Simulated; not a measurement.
Lv36+, configuration [Xe] 4f14 5d(3/2: 4, 5/2: 5) 5f(5/2: 3, 7/2: 0) (not the ground configuration). All-electron calculation, Dirac Kohn-Sham, relativistic LDA (MacDonald-Vosko exchange, VWN5 correlation), spin-unpolarised, spherical densities, finite nucleus; Fermi nuclear charge, rms radius 6.12 fm (estimated from 0.836 A^(1/3) + 0.57 fm). Program: a radial shooting solver on a logarithmic mesh with Libxc functionals.

Normalised radial functions P(r) = r R(r) (large component), r in bohr:

```
   r/bohr * 5p1/2 (the largest magnitude, 1.9, reaches the edge; | marks zero)
 0.001611                             |  *
 0.002097                             |  *
 0.002731                             |   *
 0.003556                             |   *
  0.00463                             |    *
 0.006029                             |     *
 0.007851                             |      *
  0.01022                             |       *
  0.01331                             |        *
   0.0172                             |       *
  0.02239                             |     *
  0.02916                             |  *
  0.03796                          *  |
  0.04943                    *        |
  0.06437                 *           |
  0.08382                     *       |
   0.1091                             | *
   0.1421                             |             *
   0.1836                             |              *
    0.239                             | *
   0.3113           *                 |
   0.4053  *                          |
   0.5278         *                   |
   0.6872                    *        |
   0.8948                           * |
    1.165                             *
    1.517                             *
```

5p1/2: eigenvalue -1836.1 eV, 3 radial nodes at r = 0.0331, 0.104, 0.245 bohr, <r> = 0.415 bohr, 90 % of the charge inside 0.586 bohr.

Cost: the calculation behind this took 0.21 s of wall time on one thread (processor not recorded).
